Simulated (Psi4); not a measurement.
The Psi4 input:
```
memory 2 GB

molecule {
0 2
C     1.90442455    1.69509905   -0.32104343
C     1.53972114    0.28294296   -0.63548095
C     2.64828864   -0.56475932   -1.16437477
Te   -0.00658887   -0.68511356    0.39846935
C    -1.47347174    0.93793246    0.15620494
C    -1.68002954    1.24172412   -1.31324516
C    -2.76631436    0.52613345    0.83167713
H     2.32452376    2.17735098   -1.20592601
H     1.04520508    2.27358478    0.00899898
H     2.66913204    1.74483278    0.46238264
H     2.29899169   -1.56540022   -1.40960968
H     3.46966135   -0.65736235   -0.44571269
H     3.06570104   -0.10953423   -2.06471053
H    -1.07078119    1.81657279    0.66124310
H    -0.73572648    1.48936191   -1.79340929
H    -2.11062245    0.38190962   -1.82307773
H    -2.36006458    2.08578787   -1.43282839
H    -3.50441316    1.32405857    0.75012782
H    -3.17796298   -0.36544627    0.36214872
H    -2.60673523    0.31575237    1.88754025
}

set {
  basis sto-3g
  reference uks
  scf_type pk
}

energy('tpss')
print_variables()
```

Task: What does this run give for the <S^2>, number of basis functions, dipole moment, nuclear repulsion energy, total energy?

Result: 
```
Property                              Value
-------------------------  ----------------
<S^2>                                 0.755
number of basis functions                70
dipole moment                        1.39 D
nuclear repulsion energy        690.8345 Eh
total energy               -13565.268103 Ry
```

These values belong to the state on which the SCF converged, which isn't shown to be the lowest.

Task: Roughly what does it cost on one core?

Result: around 90 core-seconds (rough).
